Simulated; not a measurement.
Two structures of CH5F2NSi, closed shell, reached by relaxing down either side of one saddle point (PBE0-D4/def2-TZVP). Energies are electronic, without zero-point energy. Basis: def2-TZVPP and def2-QZVPP; cores frozen in the correlated methods. Extrapolation: Hartree–Fock as exp(−7.88 √X), correlation as X^−2.97. First:

```xyz
10
angstrom
Si -0.8909 0.5084 0.9391
N 0.4213 -0.3371 0.3162
C 0.7847 -0.4590 -1.0826
H -1.0383 0.2279 2.3753
F -2.2062 0.1157 0.1385
F -0.8006 2.0861 0.7479
H 1.1250 -0.6576 0.9614
H -0.0668 -0.1857 -1.7080
H 1.6216 0.1914 -1.3566
H 1.0502 -1.4900 -1.3311
```

Second:

```tsv
atom	x (Å)	y (Å)	z (Å)
Si1	-1.1461	1.1184	1.1251
N2	0.1840	-0.4047	0.6480
C3	0.5603	-0.4893	-0.7733
H4	-0.2437	-1.2725	0.9584
F5	-2.1029	0.6268	-0.1137
F6	-0.1823	2.1689	0.3130
H7	1.0057	-0.2637	1.2290
H8	-0.3439	-0.6372	-1.3602
H9	1.0072	0.4582	-1.0673
H10	1.2616	-1.3048	-0.9588
```

Task: Which bonds change from the first to the second?

Result: CH₅F₂NSi ([CH3][NH][SiH]([F])[F]) → CH₅N ([CH3][NH2]) + SiF₂ (still joined by a long Si–N bond); bonds formed: N2–H4; bonds broken: Si1–H4; bonds weakened to dative contacts: Si1–N2.

Task: Give the saddle point's structure and its height above each. (Judge from chemistry; the value comes from the calculation.)

Result: By the calculation: 3.258 eV above the first and 1.868 eV above the second (CCSD(T) at an estimated basis limit (MP2 extrapolated from triple and quadruple zeta, plus CCSD(T) − MP2 in triple zeta)).
```
10
angstrom
Si -1.0699 0.7853 1.0573
N 0.3415 -0.1996 0.4302
C 0.6273 -0.6294 -0.9356
H -0.5544 -0.7174 1.3912
F -1.9864 0.7756 -0.2647
F -0.6001 2.3155 1.1886
H 1.1718 -0.1226 1.0110
H -0.3165 -0.7562 -1.4656
H 1.2148 0.1237 -1.4684
H 1.1717 -1.5749 -0.9440
```

T1 diagnostic: at most 0.014. The restricted Hartree–Fock reference is unstable towards an unrestricted one at one or more of these structures.

Losses and insertions of silylenes and their heavier kin drive the gas-phase chemistry of silicon and germanium vapour deposition.

Labels in which every atom is bracketed show which atoms are joined, not bond orders.

For scale, one of the runs: CCSD(T)/def2-TZVPP, 236 basis functions (an equivalent command: `dft run in.yaml --threads 4`). Hardware: 4 CPU threads, shared host. Wall time 35 s; peak host memory 5 GiB.
